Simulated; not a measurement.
Species: GaF, net charge 0, triplet state. SMILES: [F][Ga]
Geometry: optimised at B3LYP-D3(BJ)/def2-TZVP.

Quantity: vertical ionisation energy (to the doublet state of charge +1; each state is the SCF solution reached for its spin), in eV. Frozen core in correlated methods unless marked; unrestricted references for open shells; no spin-orbit coupling. Frozen are the shells of the preceding noble gas and the d and f shells that filled before the atom's block. No relativistic terms. CBS(X,Y): correlation extrapolated as X^-3; Hartree-Fock from the larger set.

| level | program | vertical ionisation energy (eV) |
|---|---|---|
| r2SCAN/def2-TZVPD | unnamed code | 6.65 |
| B3LYP/def2-TZVPD | unnamed code | 6.52 |
| wB97X-V/def2-TZVPD | unnamed code | 6.45 |

Problem. What does CCSD(T)/CBS(aug-cc-pVTZ,aug-cc-pVQZ) give?

Solution. 6.55 eV, so wB97X-V/def2-TZVPD differs from it by -0.10 eV.
